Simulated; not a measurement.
One change: `CC(C)O[Si]N` becomes `BOC(C)C`.

PBE0-D4/def2-TZVP geometries, multiplicity 1. Each molecule was computed in one conformer, which needn't be the lowest.

```csv
property,`CC(C)O[Si]N`
HOMO–LUMO gap (PBE/def2-TZVPP) / eV,3.91
size of the dipole moment (ωB97M-V/def2-TZVPP) / D,0.76
LUMO energy (PBE/def2-TZVPP) / eV,-1.45
"ideal-gas entropy at 298 K and 1 bar (rigid rotor, harmonic PBE0-D4/def2-TZVP) / J/(mol·K)",375
LUMO energy (B3LYP/def2-TZVPP) / eV,-0.83
HOMO energy (B3LYP/def2-TZVPP) / eV,-6.31
```

(1) Give the same properties after the change, and the shifts. (Best estimate.)

Answers

(1) The calculation gave: 
```json
{"property": "HOMO–LUMO gap (PBE/def2-TZVPP) / eV", "`BOC(C)C`": "5.73", "shift": "1.82"}
{"property": "size of the dipole moment (ωB97M-V/def2-TZVPP) / D", "`BOC(C)C`": "1.83", "shift": "1.07"}
{"property": "LUMO energy (PBE/def2-TZVPP) / eV", "`BOC(C)C`": "-1.27", "shift": "0.18"}
{"property": "ideal-gas entropy at 298 K and 1 bar (rigid rotor, harmonic PBE0-D4/def2-TZVP) / J/(mol·K)", "`BOC(C)C`": "330", "shift": "-45"}
{"property": "LUMO energy (B3LYP/def2-TZVPP) / eV", "`BOC(C)C`": "-0.53", "shift": "0.30"}
{"property": "HOMO energy (B3LYP/def2-TZVPP) / eV", "`BOC(C)C`": "-8.28", "shift": "-1.97"}
```

With PBE0 the HOMO falls by 1.99 eV and the LUMO rises by 0.36 eV, so the gap widens by about 2.35 eV. PBE moves the HOMO by -1.64 eV and ωB97M-V by -2.20 eV. The zero-point energy changes by -12.8 kJ/mol with -3 modes. Dipoles are sizes alone; their direction can turn. Modes under 60 cm⁻¹, often nearly free rotors, make the harmonic entropy too high.

Positive LUMOs are unbound, so they and the gaps depend on the basis.

B3LYP here is the variant with VWN-RPA as its local correlation; programs differ in this.

Wall-clock times of runs on species here (14 to 15 atoms): PBE0-D4/def2-TZVPP single point (2 runs), 2.9 to 6 s each; B97M-V/def2-TZVPP single point (2 runs), 8.5 to 17 s each; wB97M-V/def2-TZVPP single point (2 runs), 11 to 21 s each; PBE0-D4/def2-TZVP relaxation (2 runs), 18 to 51 s each; PBE0-D4/def2-TZVP vibrational analysis (2 runs), 2.8 to 6.3 min each. They ran on 4 threads of Arm Neoverse V1 (where recorded). Some hosts were shared, so the times are rough. The program was a development build.
